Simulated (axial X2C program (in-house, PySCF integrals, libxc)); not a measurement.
Values are calculated unless marked as measured or tabulated.
# OBkO(+3): input and output of an open-shell CI run

Program: an in-house all-electron X2C program for linear molecules (integrals from PySCF).

Input and command:
```json
{"zs": [8, 97, 8], "q": 3, "bas": ["dyall-v2z", "dyall-v2z", "dyall-v2z"], "r0": 1.72, "metal": 1, "shells": [[3, [2, 3], 4], [3, [1], 0]], "fix": 0, "emax": 3.5, "nroots": 6}
```
```bash
python soci.py task.json out
```

Keys: zs atomic numbers; q charge; bas basis sets; r0 starting distance in Å; metal index of the metal atom; shells open shells as [l, |m| values, electrons]; fix electron count of the first shell held; emax energy window in eV; nroots roots for each Ω.

Output at O–Bk–O held linear, both bonds 1.572 Å:

```
average of configuration f(δφ)4 f(π)0
basis functions 235  fitting functions 1279
iter      average energy  largest gradient
   1     -32280.239238742   2.18e+01
   2     -32281.000942239   9.10e-02
   3     -32281.001575710   2.22e-02
   4     -32281.001615865   1.07e-02
   5     -32281.001639066   4.94e-03
   6     -32281.001649677   5.43e-03
   7     -32281.001657010   2.35e-03
   8     -32281.001660206   5.45e-04
   9     -32281.001661375   6.77e-04
  10     -32281.001661861   4.65e-04
  11     -32281.001662174   1.84e-04
  12     -32281.001662399   2.48e-04
  13     -32281.001662575   2.25e-04
  14     -32281.001662681   1.34e-04
  15     -32281.001662733   5.20e-05
  16     -32281.001662747   1.78e-05
converged
CI levels
2*Omega        energy/Eh    cm-1   g(par)  dipole/D  leading shell counts
    0    -32281.16500382        0   0.000   22.652  {'4 0': 0.996}
    2    -32281.14974984     3348   3.885   22.652  {'4 0': 0.998}
    4    -32281.13654872     6245   7.828   22.652  {'4 0': 0.998}
    0    -32281.09621988    15096   0.000   22.652  {'4 0': 0.977}
   10    -32281.08843504    16805  10.015   22.652  {'4 0': 0.995}
    8    -32281.08602635    17334   7.119   22.652  {'4 0': 0.977}
    0    -32281.08201935    18213   0.000   22.652  {'4 0': 0.949, '3 1': 0.047}
   12    -32281.07503320    19746  13.124   22.652  {'4 0': 0.987}
   10    -32281.06426900    22109  10.188   22.652  {'4 0': 0.974}
    0    -32281.06392809    22184   0.000   22.652  {'4 0': 0.976}
    8    -32281.05444330    24265   7.041   22.652  {'4 0': 0.975}
    2    -32281.05408500    24344   3.085   22.652  {'4 0': 0.977}
   20    -32281.04847789    25574  20.066   22.652  {'4 0': 1.0}
   12    -32281.04829275    25615  12.872   22.652  {'4 0': 0.988}
   10    -32281.04254372    26877  10.004   22.652  {'4 0': 0.968, '3 1': 0.031}
   14    -32281.04185609    27028  15.942   22.652  {'4 0': 0.981}
    6    -32281.04171514    27059   4.066   22.652  {'4 0': 0.954, '3 1': 0.046}
    2    -32281.04080229    27259   3.516   22.652  {'4 0': 0.94, '3 1': 0.056}
```

Dipoles in the output refer to the first atom as origin, so for this ion they depend on that choice.

Dynamic correlation is missing, so gaps between terms are too wide and other configurations may lie lower; the lowest level listed is that of this model, not necessarily the ground state. At most 6 roots were kept for each Ω > 0 (twice that for Ω = 0) within 3.5 eV of the lowest, so higher up levels can be missing between those listed; levels with Ω > 0 are doubly degenerate and listed once, Ω = 0 levels singly. Some active spinors are only partly of the character that their shell is named for, so the shell names and counts are nominal. States that fill the shells left empty in the average are placed too high. Along the bond the averaged SCF switches between close solutions, so this one may not be the lowest. The molecule was held linear; bending was not examined.

The calculation behind this (3 atoms in its input) took 4.2 s (wall time) on one thread of Arm Neoverse N1. The host was shared, so the time is rough.
